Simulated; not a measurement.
C2H2F3O2 (SMILES OC(=[OH+])C(F)(F)F), charge +1, singlet, at a GFN2-xTB geometry; MP2/STO-3G.

This input is right and runs as meant.

Here is a job for the program.
Input:
```yaml
crystal:
  periodic: [false, false, false]
  atoms:
    - {symbol: O, position_ang: [1.60853260, -0.88459897, 0.02028416]}
    - {symbol: C, position_ang: [0.90805593, 0.14957858, -0.08119017]}
    - {symbol: O, position_ang: [1.25456321, 1.33780754, -0.27055162]}
    - {symbol: C, position_ang: [-0.66666345, -0.09815298, 0.05643252]}
    - {symbol: F, position_ang: [-1.30533713, 1.03736901, -0.08535804]}
    - {symbol: F, position_ang: [-0.89868137, -0.60744521, 1.24860373]}
    - {symbol: F, position_ang: [-1.03378219, -0.94934942, -0.87846494]}
    - {symbol: H, position_ang: [2.59287415, -0.88028630, -0.04247575]}
    - {symbol: H, position_ang: [2.19421086, 1.62089485, -0.36986561]}
basis:
  gaussian:
    orbitals: STO-3G
total_charge: 1
magnetization: {spin_polarized: false}
correlation: {method: mp2}
```

It converges to -517.77140 Eh.

Edit:
```diff
 correlation: {method: mp2}
+scf:
+  occupations: {method: fixed}
```

Question: What does the program do after this edit?

Answer: A plane-wave key was typed in a Gaussian-basis run. The program stops before any SCF cycle: `Error: invalid value for 'basis.gaussian': such a run doesn't read scf.occupations; remove what it names`.

Edit:
```diff
   atoms:
-    - {symbol: O, position_ang: [1.60853260, -0.88459897, 0.02028416]}
+    - {symbol: O, position: [1.60853260, -0.88459897, 0.02028416]}
```

Question: What does the program do after this edit?

Answer: position was typed without its unit. The program stops before any SCF cycle: `Error: invalid value for 'crystal.atoms': an atom of a molecule in open space has symbol and position_ang alone`.

Edit:
Input:
```diff
-    - {symbol: H, position_ang: [2.19421086, 1.62089485, -0.36986561]}
+    - {symbol: H, position_ang: [1.53645751, 1.42273373, -0.30034582]}
 basis:
```

Question: What does the program do after this edit?

Answer: Two atoms were placed far too close. The run ends without an error, but with the wrong result: -513.44164 Eh against -517.77140 Eh for the correct input (4.33 Eh).

Edit:
```diff
     orbitals: STO-3G
-total_charge: 1
-magnetization: {spin_polarized: false}
+total_charge: 2
 correlation: {method: mp2}
```

Question: Predict the outcome of the edited job.

Answer: The charge was typed as 2. The run ends without an error, but with the wrong result: -517.18640 Eh against -517.77140 Eh for the correct input (367.1 kcal/mol). Signs: <S^2> 0.75 in place of 0.00.
